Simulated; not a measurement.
Harmonic frequencies (cm⁻¹) at PBE0-D4/def2-TZVP from the program: 102, 157, 213, 367, 430, 447, 498, 541, 611, 646, 666, 735, 787, 800, 874, 901, 918, 1354, 2231, 2237, 2260, 2688, 3113, 3192.

Each molecule was computed in one conformer, which needn't be the lowest.

Question: Which molecule is it?
A. `C[SiH]1[SiH2]S1`
B. `S[SiH]1C[SiH2]1`
C. `[SiH3][SiH]1CS1`
D. `[SiH3]C1[SiH2]S1`

Answer: B.

Wall-clock times of runs on species here: PBE0-D4/def2-TZVP vibrational analysis (4 runs), 1.9 to 3.8 min each. They ran on 2 threads of various AMD EPYC, Arm Neoverse and Intel Xeon processors. Shared hosts; development build.
